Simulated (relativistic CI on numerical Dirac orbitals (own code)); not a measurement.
**Level scheme of No V**

These numbers are calculated, not measured: Dirac-Coulomb-Breit CI, orbitals from a KLI potential per configuration, model QED, valence Slater integrals scaled by 0.8 (own radial code, finite nucleus).

CI space (outside the closed core [Rn]): 5f12.

The lowest level is 5f12 3H_6, with 97 % of that term; Hund's rules for 5f12 give 3H with J = 6, in agreement.

| No. | Configuration | Term | J | E (cm⁻¹) | % | Landé g | Lifetime (s) |
| --- | --- | --- | --- | --- | --- | --- | --- |
| 1 | 5f12 | 3H | 6 | 0.0 | 97 | 1.160 |  |
| 2 | 5f12 | 3F | 4 | 3599.3 | 60 | 1.141 | 9.36e+04 |
| 3 | 5f12 | 1D | 2 | 14565.4 | 49 | 0.966 | 1.61e+02 |
| 4 | 5f12 | 3H | 5 | 17465.5 | 100 | 1.032 | 7.16e-03 |
| 5 | 5f12 | 3F | 4 | 21417.2 | 35 | 1.018 | 1.68e-02 |
| 6 | 5f12 | 3F | 3 | 22394.1 | 100 | 1.082 | 9.25e-03 |
| 7 | 5f12 | 3P | 0 | 32502.7 | 77 |  | 3.95e+00 |
| 8 | 5f12 | 3P | 2 | 32944.3 | 56 | 1.135 | 1.04e-02 |
| 9 | 5f12 | 1I | 6 | 37092.3 | 97 | 1.004 | 1.75e-02 |
| 10 | 5f12 | 3H | 4 | 38314.5 | 62 | 0.887 | 4.40e-03 |
| 11 | 5f12 | 3P | 1 | 40328.0 | 100 | 1.500 | 1.35e-02 |
| 12 | 5f12 | 1D | 2 | 50232.7 | 49 | 1.062 | 3.87e-03 |
| 13 | 5f12 | 1S | 0 | 77949.4 | 77 |  | 1.45e-03 |

Energies count from the lowest computed level; lifetimes are radiative, by E1, M1, E2, M2 decay to levels of this space only.

The mean weight of the leading LS term, summed over parents, in these 13 levels is 74 %, and that of the leading jj configuration (from the same eigenvectors) 94 %, so jj coupling describes them better and the LS labels are nominal.

One configuration and one scale for all Slater integrals: terms of lower spin can come out thousands of cm⁻¹ low, and their order can be wrong.

LS names give the leading component of a level, which can be under half, so a name can repeat, a term be missing and a line seem to break the LS rules.

Time and hardware: the run behind this needed 0.25 s (wall time) on one thread (processor not recorded).
